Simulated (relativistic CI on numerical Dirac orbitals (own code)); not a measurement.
**Radial parameters of Fm XCVIII**

Calculated at this level of theory: Dirac-Coulomb-Breit CI, KLI orbitals optimised for each configuration, model QED (radiative potential, 1s self-energy scaled to tabulated hydrogen-like ionisation energies), unscaled Slater integrals (own radial code, finite nucleus).

Slater integrals F^k, G^k are unscaled and averaged over j, outside the closed core 1s2; ζ comes from projecting the Hamiltonian with its Breit term on Σ l·s of the shell.

- 2p: ζ(2p) = 3.4162e+07 cm⁻¹; <r>(2p) = 0.0447, <r^2>(2p) = 0.002482 (bohr units).
- 3p: ζ(3p) = 1.022e+07 cm⁻¹; <r>(3p) = 0.1148, <r^2>(3p) = 0.01545 (bohr units).
- 3d: ζ(3d) = 1.4605e+06 cm⁻¹; <r>(3d) = 0.1026, <r^2>(3d) = 0.01211 (bohr units).

Averages of the first 10 configurations, taken without configuration mixing, which lowers the lowest level and can move excited configurations by several eV; other configurations of the list can lie among them:

| Configuration | Parity | States | Average energy above the lowest level (eV) |
| --- | --- | --- | --- |
| 2s | even | 2 | 0.3 |
| 2p | odd | 6 | 4557.4 |
| 3s | even | 2 | 23306.5 |
| 3p | odd | 6 | 24654.0 |
| 3d | even | 10 | 25568.6 |
| 4s | even | 2 | 31138.2 |
| 4p | odd | 6 | 31696.1 |
| 4d | even | 10 | 32079.6 |
| 4f | odd | 14 | 32208.6 |
| 5s | even | 2 | 34637.8 |

Run time: the run behind this took 0.61 s of wall time on one thread (processor not recorded).
